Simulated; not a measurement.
The numbers below are computed, except where a source is named.
Species: the francium ion Fr67+. Configuration: [Ar] 3d2.

Code: a radial shooting solver on a logarithmic mesh with Libxc functionals. Model: scalar-relativistic Kohn-Sham, PBE, spin-unpolarised, spherical densities, point nucleus.

Energy parts (eV):
part                       energy
total                  -524476.67
kinetic                 622288.22
electron-nucleus      -1197229.28
Hartree                  56791.80
exchange-correlation     -6327.40

Orbitals (lengths in bohr, moments of r in powers of bohr; <r^-3> diverges for s and p1/2):
orbital  occ.  eigenvalue (eV)  <r^-3>       <r^4>
1s          2        -106711.1       -   2.613e-07
2s          2        -23713.20       -  0.00003555
2p          6        -20853.94   38150  0.00003046
3s          2        -9148.334       -    0.001036
3p          6        -8324.115   10380    0.001117
3d          2        -7675.727    1241   0.0007666

The highest occupied level is 3d at -7675.7 eV. The density falls to 0.001 e/bohr^3 at r = 0.50 bohr.

Run time: the calculation behind this took 0.08 s on one thread (processor not recorded).
